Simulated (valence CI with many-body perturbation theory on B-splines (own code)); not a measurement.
## Fl³²⁺: calculated level list

Method: valence CI with perturbative core correlation (CI+MBPT): four valence electrons over a frozen Dirac-Fock core [Xe] 4f14 5d10, a basis of 8 s, 8 p, 9 d, 9 f, 6 g, 3 h, 2 i functions for each j, with the one-electron correlation potential Σ1 (screened to all orders), the two-electron term Σ2, the three-electron term Σ3, Breit, model QED; selected single and double excitations, second order for the rest (own B-spline code, finite nucleus).

The last digits are not significant, and no measured levels were compared; by estimate large intervals hold to a few tenths of a per cent, small ones and those within an open d or f shell to about a per cent. Core correlation moves these levels by up to 15000 cm⁻¹, and in measured spectra 5 to 20 % of such shifts remained as error; rates that hang on mixing are uncertain with them. The start configuration was taken from a lighter ion of the sequence.

Levels 46 to 65 of 65, with energies above the lowest level, (5f5/2^4) J=4. "Leading %" is the weight of the configuration and term that name the level; weights of strongly mixed levels are sums over their largest components and can fall short. In the jj column 3d3/2^4 stands for four electrons in 3d with j = 3/2.

```
No.  Configuration  Term   J  E (cm⁻¹)  Leading %               Leading jj  Second component
 46            5f⁴    ³D   3    182320         37   5f5/2^2 5f7/2^2 (89 %)       37 % 5f⁴ ³F
 47          5f³6s   ⁵I°   5    183890         58  5f5/2^2 5f7/2 6s (93 %)    16 % 5f³6s ³I°
 48            5f⁴    ³I   7    184260         39   5f5/2^2 5f7/2^2 (96 %)       31 % 5f⁴ ¹K
 49            5f⁴    ¹I   6    186600         31   5f5/2^2 5f7/2^2 (89 %)       31 % 5f⁴ ³H
 50            5f⁴    ¹N  10    193040         53   5f5/2^2 5f7/2^2 (96 %)       47 % 5f⁴ ³M
 51            5f⁴    ³H   4    193260         39   5f5/2^2 5f7/2^2 (98 %)       28 % 5f⁴ ³F
 52            5f⁴    ³K   6    196650         38   5f5/2^2 5f7/2^2 (93 %)       31 % 5f⁴ ⁵G
 53          5f³6s   ³G°   4    196790         33  5f5/2^2 5f7/2 6s (95 %)    22 % 5f³6s ⁵I°
 54            5f⁴    ³I   5    197180         33   5f5/2^2 5f7/2^2 (79 %)       18 % 5f⁴ ¹H
 55          5f³6s   ⁵F°   2    201100         42  5f5/2^2 5f7/2 6s (97 %)    26 % 5f³6s ⁵S°
 56            5f⁴    ³H   5    201280         45   5f5/2^2 5f7/2^2 (89 %)       20 % 5f⁴ ³G
 57            5f⁴    ⁵D   2    201470         42   5f5/2^2 5f7/2^2 (89 %)       23 % 5f⁴ ³F
 58          5f³6s   ⁵F°   3    202010         49  5f5/2^2 5f7/2 6s (98 %)    21 % 5f³6s ⁵G°
 59          5f³6s   ³I°   5    203070         42  5f5/2^2 5f7/2 6s (99 %)    27 % 5f³6s ³G°
 60            5f⁴    ³G   4    203440         52   5f5/2^2 5f7/2^2 (93 %)       22 % 5f⁴ ³H
 61            5f⁴    ³G   3    203670         33   5f5/2^2 5f7/2^2 (91 %)       22 % 5f⁴ ⁵D
 62            5f⁴    ³F   3    204190         42   5f5/2^2 5f7/2^2 (86 %)       26 % 5f⁴ ³G
 63          5f³6s   ⁵I°   7    207780         39  5f5/2^2 5f7/2 6s (89 %)    38 % 5f³6s ³K°
 64            5f⁴    ⁵D   0    208910         54   5f5/2^2 5f7/2^2 (92 %)       25 % 5f⁴ ¹S
 65            5f⁴    ¹L   8    209610         51   5f5/2^2 5f7/2^2 (98 %)       44 % 5f⁴ ³K
```

Where two levels of one J and parity lie close, their mixing, g and order are uncertain.

Run time: the calculation behind this took 7.2 min of wall time on one thread of Arm Neoverse V1. The host was shared with other jobs, which can slow a run.
